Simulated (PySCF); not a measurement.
These compounds are isomers of formula C$_{6}$H$_{7}$NO$_{2}$S.

A. SMILES O=S(C)(=O)C1=CC=NC=C1
B. `O=S(C)(=O)c1cccnc1`
C. `CS(=O)(=O)c1ccccn1`

Spectrum 1. ¹³C{¹H} NMR (computed): δ 167.1 (C), 154.4 (CH), 143.8 (CH), 131.5 (CH), 126.2 (CH), 41.8 (CH3).

Spectrum 2. ¹³C{¹H} NMR (computed): δ 157.0 (CH), 155.9 (C), 125.9 (CH), 48.8 (CH3).

Spectrum 3. ¹³C{¹H} NMR (computed): δ 159.8 (CH), 155.5 (CH), 143.3 (C), 141.1 (CH), 128.1 (CH), 49.7 (CH3).

PySCF calculation with PBE0/pcSseg-1 with gauge-including orbitals and structure optimised with PBE0-D3(BJ)/def2-SVP; in vacuum, rapidly exchanging positions averaged, one computed conformer, non-relativistic Hamiltonian.

References, each an isolated molecule treated in the same way: ¹³C (σref 184.41) against TMS. Shifts are as computed. Against solution values, carbons near 30 ppm lie about +2 ppm off and those near 130 ppm about +5 ppm. Of 1211 compounds with measured shifts, 218 miss one by over three times the rms of a fit or turn the order of signals round; such compounds aren't used in these exercises.

Problem. Which spectrum belongs to which compound?

Solution. 1–C, 2–A, 3–B.

- Spectrum 1 (C): 6 ¹³C signals; δC 154.4 is an aromatic CH next to a ring nitrogen; δC 131.5 is an aromatic CH.
- Spectrum 2 (A): 4 ¹³C signals; δC 157.0 is an aromatic CH next to a ring nitrogen; δC 155.9 is an aromatic carbon bearing sulfur.
- Spectrum 3 (B): 6 ¹³C signals; δC 159.8 is an aromatic CH next to a ring nitrogen; δC 155.5 is an aromatic CH next to a ring nitrogen.

Cost: 3 timed runs behind this (PBE0/pcSseg-1 NMR shielding; inputs of 17 atoms) took 38 to 66 s of wall time each, on one thread (processor not recorded).
